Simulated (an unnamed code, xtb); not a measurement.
One start relaxed at several levels (xtb for GFN2-xTB, else the unnamed code in def2-TZVP with def2 ECPs; the unnamed code runs restricted): [Ta(O)F2]+ (intended: SMILES [O]=[Ta+]([F])[F]), all coordinates scaled by 1.25.

```xyz
4

Ta    -0.5538     0.5248     0.1058
O      0.5165     0.9077    -1.7668
F      1.1798     0.3344     1.7131
F     -1.1424    -1.7670    -0.0521
```
Charge +1, spin multiplicity 1.

Bonds are judged by distance (1.2 times the sum of covalent radii, 1.32 for bridging hydrogen, 1.5 where pieces are held stiffly; atoms across a flat four-ring of two O, N, S or halogen bridges, and doubly bridged s-block atoms, are not joined).

```
level         first stationary point  lowering from it (kcal/mol)  final structure  point group  F–Ta bonds (Å)  O–Ta bonds (Å)  lowest mode (cm⁻¹)  rough cost (core-s, shared machine)
------------  ----------------------  ---------------------------  ---------------  -----------  --------------  --------------  ------------------  -----------------------------------
GFN2-xTB                     minimum                          0.0       same bonds           Cs           1.898           1.754                 129                                    -
PBE                          minimum                          0.0       same bonds           Cs           1.831           1.696                 174                                   70
B3LYP (VWN5)                 minimum                          0.0       same bonds           Cs               ?               ?                   ?                                  100
```

Question: Estimate the withheld B3LYP (VWN5) entries.

Answer: 
- B3LYP (VWN5), F–Ta bonds (Å): 1.828
- B3LYP (VWN5), O–Ta bonds (Å): 1.686
- B3LYP (VWN5), lowest mode (cm⁻¹): 169

Spin–orbit coupling is left out, which matters for heavy atoms.
